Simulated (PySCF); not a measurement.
Spinor energies of Po⁷⁵⁺ (polonium, charge +75)

Start: [He] 2s2 2p5; 2p1/2 filled at m_j = +1/2; 2p3/2 filled at m_j = -3/2, -1/2, +1/2, +3/2. Calculated with PySCF 2.14 in an even-tempered Gaussian basis (16 s from 65 bohr⁻², ratio 2.4; 13 p from 85 bohr⁻², ratio 2.4; 5 d from 290 bohr⁻², ratio 2.6; 4 f from 430 bohr⁻², ratio 2.6): generalised Hartree-Fock with the X2C-1e Hamiltonian and a Gaussian nucleus; one run each with spin-orbit coupling (SO) screened by Boettger's factors, then bare. This is a chosen level, not necessarily the ground level.

```
spinor shell  electrons  ε, screened SO (eV)  ε, bare SO (eV)  weight of nominal j (bare SO)  rms radius, bare SO (bohr)
       1s1/2          2            -101456.8        -101456.8                          1.000                      0.0174
       2s1/2          2             -24199.6         -24199.7                          1.000                      0.0691
       2p1/2          1             -23703.8         -23762.1                          1.000                      0.0579
       2p3/2          4             -21107.5         -21092.1                          1.000                      0.0661
```

| quantity | screened SO | bare SO |
| --- | --- | --- |
| E (hartree) | -13861.93094 | -13861.77497 |
| M_J | 1/2 | 1/2 |
| ⟨J²⟩ | 0.750 | 0.750 |
| ⟨L²⟩ | 2.031 | 2.033 |
| ⟨S²⟩ | 0.781 | 0.783 |

Each row is a mean over spinors that exchange with the open shell spreads.

Breit and QED terms are absent; they matter most for the inner s and p1/2 levels.

Densities and radii are taken from the X2C orbitals without a picture-change correction, which distorts them close to the nucleus.
